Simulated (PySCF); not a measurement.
NO2, SMILES [N+](=O)=O, charge +1. Geometry: TPSSh-D3(BJ)/def2-TZVP.

TDA-CAM-B3LYP/def2-TZVPD (PySCF) puts the lowest singlet excitations at 6.97, 7.40, 7.40, 11.18, 11.18, 12.98 eV and the lowest triplet (TDA) at 5.69 eV.

### Question
What are the lowest singlet roots from EOM-CCSD/aug-cc-pVDZ (PySCF 2.14.0)? (An estimate is asked for; the answer gives what the named calculation found.)

### Answer
7.38, 7.56, 7.56, 11.19, 11.19, 12.69 eV; triplets 5.98, 6.77, 6.77 eV. S1 differs by 0.41 eV (second minus first; roots are paired by order, and the bases may differ).
